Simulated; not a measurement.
Consider the ligand exchange at the Al–O bond: `CC[O][Al]([Cl])[Cl]` + H₂S → `[SH][Al]([Cl])[Cl]` + `CCO`.

Calculated with an electronic-structure code (gas phase, PBE0-D4/def2-TZVP geometries, no zero-point term in ΔE). CCSD(T)/CBS adds triple-zeta CCSD(T) − MP2 to the extrapolated MP2 energy (def2 sets, frozen cores). This one scheme is used for every species. DFT in def2-TZVPP. B3LYP here is the variant with VWN-RPA as its local correlation; programs differ in this. HSE06 is defined as in plane-wave codes. One conformer a species, not always the lowest.

```
         level  ΔE (kJ/mol)  difference from CCSD(T)/CBS
   LDA (SPW92)         15.7                         -5.9
     r2SCAN-D4         20.1                         -1.5
      B3LYP-D4         26.6                          5.0
    r2SCANh-D4         19.7                         -1.9
    r2SCAN0-D4         19.3                         -2.3
      BHLYP-D4         27.9                          6.3
      PBE-QIDH         16.6                         -5.0
        r2SCAN         19.1                         -2.5
         HSE06         11.0                        -10.6
         BHLYP         27.1                          5.5
   HF/def2-SVP         29.5                          7.9
 HF/def2-TZVPP         29.1                          7.5
MP2/def2-TZVPP         23.5                          1.9
 HF/def2-QZVPP         31.0                          9.4
  HF/CBS(def2)         31.3                          9.7
 MP2/CBS(def2)         20.3                         -1.3
   CCSD(T)/CBS         21.6                            0
```

Largest T1 diagnostic among the species: 0.010.

Leaving LDA and LC-ωPBE aside and taking each functional with its dispersion term where it has one, the values, not all of them listed here, spread over 18.7 kJ/mol, from revPBE-D4 to CAM-B3LYP-D4. LDA lies +4.9 kJ/mol from PBE without D4. In def2-TZVPP, CCSD(T) changes the Hartree–Fock value by −4.3 kJ/mol (the triples alone add −1.8 kJ/mol) and MP2 changes it by −5.6 kJ/mol. At CCSD(T), def2-SVP lies +8.5 kJ/mol from the extrapolated value and def2-TZVPP +3.2 kJ/mol.

CCSD(T)/CBS has its own doubt, a few kJ/mol and more with outer-core shells, so smaller differences from it don't rank the levels.

Wall-clock times of runs on species here (3 to 11 atoms): CCSD(T)/def2-SVP single point (4 runs), 0.15 to 5.5 s each; PBE-D4/def2-TZVPP single point (4 runs), 0.2 to 2.7 s each; B3LYP-D4/def2-TZVPP single point (4 runs), 0.25 to 5.5 s each; r2SCANh-D4/def2-TZVPP single point (4 runs), 0.4 to 5.5 s each; PBE0-D4/def2-TZVP relaxation (4 runs), 0.6 to 33 s each; PBE0-D4/def2-TZVP vibrational analysis (4 runs), 2.9 s to 3.1 min each. They ran on 2 to 4 threads of Arm Neoverse V2 or Intel Xeon at 2.8 GHz (where recorded). Some hosts were shared, and the program was a development build.
